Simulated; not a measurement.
Results of a calculation; reference values are marked as such.
Initial-state core-level shifts of the fermium ion Fm2+ when its valence configuration changes from [Rn] 5f12. Code: a radial shooting solver on a logarithmic mesh with Libxc functionals. Model: Dirac Kohn-Sham, PBE, spin-unpolarised, spherical densities, finite nucleus; open shells are shared between the two j in proportion to 2j + 1; Fermi nuclear charge, rms radius 5.89 fm (estimated from 0.836 A^(1/3) + 0.57 fm). Shifts are changes of the shell-averaged eigenvalues in eV (positive: less bound); the change of the density at the nucleus, which sets a Mossbauer isomer shift, is in e/bohr^3, on a base of 1.218e+07.

| valence | 1s | 3s | 4f | 5p | density at nucleus |
|---|---|---|---|---|---|
| 5f11 6d1 | -5.375 | -5.956 | -5.952 | -5.748 | +188 |
| 5f10 6d1 7p1 | -14.285 | -15.587 | -15.547 | -15.049 | +444 |
| 5f10 7p2 | -17.616 | -18.957 | -18.907 | -18.411 | +498 |
| 5f11 7s1 | -6.886 | -7.526 | -7.517 | -7.328 | +655 |
| 5f10 6d1 7s0.5 7p0.5 | -13.493 | -14.811 | -14.771 | -14.272 | +679 |
| 5f11 7p1 | -8.507 | -9.111 | -9.104 | -8.918 | +225 |
| 5f9 6d1 7p2 | -23.734 | -25.880 | -25.764 | -24.839 | +742 |
| 5f9 6d1 7s1 7p1 | -22.193 | -24.368 | -24.252 | -23.331 | +1270 |
| 5f11 7s0.5 7p0.5 | -7.700 | -8.323 | -8.315 | -8.128 | +443 |

Run times: 10 timed runs behind this took 0.28 to 0.43 s of wall time each (median 0.35 s), on one thread (processor not recorded).
